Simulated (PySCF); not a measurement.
Dipole moment of molecules with a metal or metalloid centre, at PBE and at PBE0.

Values in D, from PySCF. Where two bases are given, the first is that of PBE. PBE0 is a level with its own limits.

```csv
system,basis,PBE,PBE0,PBE − PBE0
Al(Cl)(Br)(Me) singlet,def2-TZVP,1.95,2.02,-0.06
Al(F)3(SH2) singlet,def2-TZVP,4.69,4.78,-0.09
B(Vi)(NH2)2 singlet,def2-TZVP,1.35,1.25,0.10
Ga(Br)2(Vi) singlet,def2-TZVP,2.65,2.73,-0.08
Ge(Br)(NH2)3 singlet,def2-TZVP,0.68,0.57,0.11
Ga(Br)(Vi)2 singlet,def2-TZVP,2.92,3.04,-0.12
Al(F)(I)(Me) singlet,def2-TZVP,2.01,2.07,-0.06
Si(Cl)2(Me)(SiH3) singlet,def2-TZVP,1.96,2.06,-0.11
Si(H)(Me)(Vi)(OEt) singlet,def2-SVP,0.76,0.87,-0.12
Sn(F)2(Et)2 singlet,def2-SVP,4.29,4.67,-0.38
B(F)(Me)(SiH3) singlet,def2-TZVP,1.32,1.36,-0.04
Ga(Cl)(Br)(Vi) singlet,def2-TZVP,2.80,2.88,-0.08
B(OH)(OMe)(NH2) singlet,def2-TZVP,3.25,3.36,-0.11
Si(OH)2(OEt)(NH2) singlet,def2-TZVP,1.48,1.58,-0.10
Mg(tBu)(OMe) singlet,def2-SVP,2.35,2.86,-0.52
Sn(Cl)3(nPr) singlet,def2-TZVP,4.07,4.12,-0.05
Si(F)(OH)(OSiH3)2 singlet,def2-TZVP,1.20,1.24,-0.04
N[SiH2]N[SiH](Cl)Cl singlet,def2-TZVP,3.14,3.18,-0.04
F[Si](F)(F)O[Si](Cl)(Cl)Cl singlet,def2-TZVP,0.83,0.88,-0.05
C[Si](O)(O)C#C[SiH3] singlet,def2-TZVP,1.33,1.41,-0.07
F[SiH](F)C[SiH](F)F singlet,def2-TZVP,1.47,1.52,-0.05
Bi(OMe)(SiH3)2 singlet,def2-TZVP,1.66,1.81,-0.15
Al(F)(Br)(OH) singlet,def2-TZVP,1.48,1.52,-0.04
In(H)(Cl)(NH2) singlet,def2-TZVP,3.12,3.19,-0.08
```

Q: What do these rows say about the size and sign of the difference from PBE0?

A: The mean difference from PBE0 is -0.09 D (median -0.08) and the mean absolute one 0.11 D (median 0.08); PBE lies above in 2 and below in 22 of 24 cases. It is closest for Si(F)(OH)(OSiH3)2 singlet (-0.04), Al(F)(Br)(OH) singlet (-0.04), N[SiH2]N[SiH](Cl)Cl singlet (-0.04) and furthest off for Mg(tBu)(OMe) singlet (-0.52), Sn(F)2(Et)2 singlet (-0.38), Bi(OMe)(SiH3)2 singlet (-0.15).
